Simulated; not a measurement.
Results of a calculation; reference values are marked as such.
Orbital eigenvalues (eV) of the astatine ion At3+, [Hg] 6p2, at several levels of relativity; Dirac values are averaged over j with weights 2j + 1. Spin-unpolarised spherical Kohn-Sham, PBE, point nucleus unless stated (finite: rms radius 5.5391 fm), a radial shooting solver on a logarithmic mesh with Libxc functionals. A level marked "c x" has the speed of light scaled by that factor and shares open shells by 2j + 1; other Dirac levels either fill j = l - 1/2 first or share by 2j + 1.

shell,non-rel.,"Dirac, 2j+1 shares, finite nucleus","Dirac, c x 0.75","Dirac, c x 0.85","change of magnitude, last against first (%)"
3s,-3542.6,-4258.0,-5229.8,-4666.4,+31.72
3p,-3295.5,-3568.4,-3892.2,-3708.7,+12.54
3d,-2834.2,-2809.2,-2769.8,-2793.0,-1.45
4s,-842.15,-1025.9,-1281.0,-1132.6,+34.49
4p,-731.92,-796.78,-876.21,-830.92,+13.53
4d,-527.72,-517.59,-504.48,-511.97,-2.98
4f,-248.80,-224.08,-201.65,-213.49,-14.19
5s,-177.97,-215.91,-270.76,-238.56,+34.04
5p,-139.06,-148.96,-162.27,-154.50,+11.11
5d,-73.946,-69.450,-64.973,-67.384,-8.87
6s,-41.506,-47.149,-55.730,-50.628,+21.98
6p,-31.811,-32.576,-33.840,-33.064,+3.94

Time and hardware: 4 timed runs behind this took 0.17 to 0.25 s of wall time each, on one thread (processor not recorded).
